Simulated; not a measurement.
C12H10F12FeO6⁺, that is trans-Fe(MeOH)2(hfac)2 with one electron fewer. The state is a quartet with charge 1. Geometry PBE-D4/def2-SVP, that of the neutral quintet; atoms count from 1.

```csv
atom,x (Å),y (Å),z (Å)
Fe1,-0.114,-0.252,-0.206
O2,-1.084,-1.863,-1.289
C3,-1.875,-1.518,-2.435
H4,-1.624,-2.362,-0.646
H5,-2.253,-2.432,-2.940
H6,-1.208,-0.970,-3.124
H7,-2.723,-0.854,-2.163
O8,0.709,1.418,0.967
C9,1.300,1.214,2.256
H10,0.162,2.228,0.964
H11,1.874,2.109,2.572
H12,1.993,0.359,2.153
H13,0.541,0.964,3.028
O14,0.639,0.386,-1.947
C15,1.775,0.107,-2.448
C16,1.954,0.619,-3.887
F17,1.779,1.953,-3.945
F18,1.024,0.044,-4.690
F19,3.171,0.333,-4.396
C20,2.820,-0.611,-1.834
C21,2.662,-1.192,-0.561
C22,3.853,-1.912,0.094
F23,4.161,-1.306,1.267
F24,4.961,-1.898,-0.680
F25,3.547,-3.197,0.362
O26,1.609,-1.197,0.155
H27,3.770,-0.733,-2.365
O28,-1.023,-1.034,1.439
C29,-1.895,-0.455,2.167
C30,-2.067,-1.078,3.563
F31,-0.960,-0.836,4.311
F32,-2.221,-2.412,3.477
F33,-3.129,-0.573,4.229
C34,-2.611,0.716,1.854
C35,-2.413,1.388,0.631
C36,-2.933,2.825,0.486
F37,-3.442,3.060,-0.731
F38,-1.867,3.669,0.661
F39,-3.860,3.152,1.409
O40,-1.716,0.989,-0.358
H41,-3.286,1.149,2.601
```

Single mean-field runs in def2-SVP are fitted with def2-universal-jkfit. The charge 1 quartet is spin-contaminated (final ⟨S²⟩ up to 3.96, 3.75 for a pure state). At PBE0-D4/def2-SVP a sextet of charge 1 lies 0.82 eV below the quartet at the same geometry.

Q: Estimate the Mulliken populations of the heavy atoms from the PBE0/def2-SVP orbitals of the program.

A: 
| atom | charge (e) | spin (α − β) | d electrons |
| --- | --- | --- | --- |
| Fe1 | 0.97 | 3.24 | 6.02 |
| O2 | -0.38 | 0.05 | – |
| C3 | 0.05 | 0.00 | – |
| O8 | -0.39 | 0.04 | – |
| C9 | 0.05 | 0.00 | – |
| O14 | -0.35 | -0.10 | – |
| C15 | 0.11 | 0.01 | – |
| C16 | 0.65 | -0.02 | – |
| F17 | -0.16 | 0.00 | – |
| F18 | -0.17 | 0.00 | – |
| F19 | -0.16 | 0.00 | – |
| C20 | -0.10 | 0.00 | – |
| C21 | 0.11 | 0.01 | – |
| C22 | 0.65 | -0.01 | – |
| F23 | -0.17 | 0.00 | – |
| F24 | -0.16 | 0.00 | – |
| F25 | -0.16 | 0.00 | – |
| O26 | -0.35 | -0.09 | – |
| O28 | -0.36 | -0.06 | – |
| C29 | 0.08 | 0.01 | – |
| C30 | 0.65 | -0.01 | – |
| F31 | -0.17 | 0.00 | – |
| F32 | -0.16 | 0.00 | – |
| F33 | -0.16 | 0.00 | – |
| C34 | -0.10 | 0.01 | – |
| C35 | 0.06 | 0.01 | – |
| C36 | 0.65 | -0.01 | – |
| F37 | -0.14 | 0.00 | – |
| F38 | -0.19 | 0.00 | – |
| F39 | -0.16 | 0.00 | – |
| O40 | -0.35 | -0.07 | – |
Mulliken values depend strongly on the basis.

Q: Where does the spin sit?

A: Summed by element: Fe 3.24, O -0.23, C -0.01, H 0.01, F -0.02, of 3 unpaired in all. Largest on single atoms: Fe1 3.24, O14 -0.10, O26 -0.09.

Q: And the Mayer bond orders between heavy atoms (over 0.3)?

A: Fe1–O2 0.38 (2.17 Å); Fe1–O8 0.34 (2.20 Å); Fe1–O14 0.56 (2.00 Å); Fe1–O26 0.56 (2.00 Å); Fe1–O28 0.51 (2.04 Å); Fe1–O40 0.51 (2.03 Å); O2–C3 0.87 (1.43 Å); O8–C9 0.88 (1.43 Å); O14–C15 1.45 (1.27 Å); C15–C16 0.92 (1.54 Å); C15–C20 1.32 (1.41 Å); C16–F17 1.14 (1.35 Å); C16–F18 1.12 (1.36 Å); C16–F19 1.13 (1.35 Å); C20–C21 1.32 (1.41 Å); C21–C22 0.92 (1.54 Å); C21–O26 1.45 (1.27 Å); C22–F23 1.11 (1.36 Å); C22–F24 1.13 (1.35 Å); C22–F25 1.14 (1.35 Å); O28–C29 1.48 (1.27 Å); C29–C30 0.92 (1.54 Å); C29–C34 1.31 (1.41 Å); C30–F31 1.11 (1.36 Å); C30–F32 1.14 (1.35 Å); C30–F33 1.13 (1.35 Å); C34–C35 1.32 (1.41 Å); C35–C36 0.91 (1.54 Å); C35–O40 1.48 (1.27 Å); C36–F37 1.16 (1.34 Å); C36–F38 1.07 (1.37 Å); C36–F39 1.14 (1.35 Å).
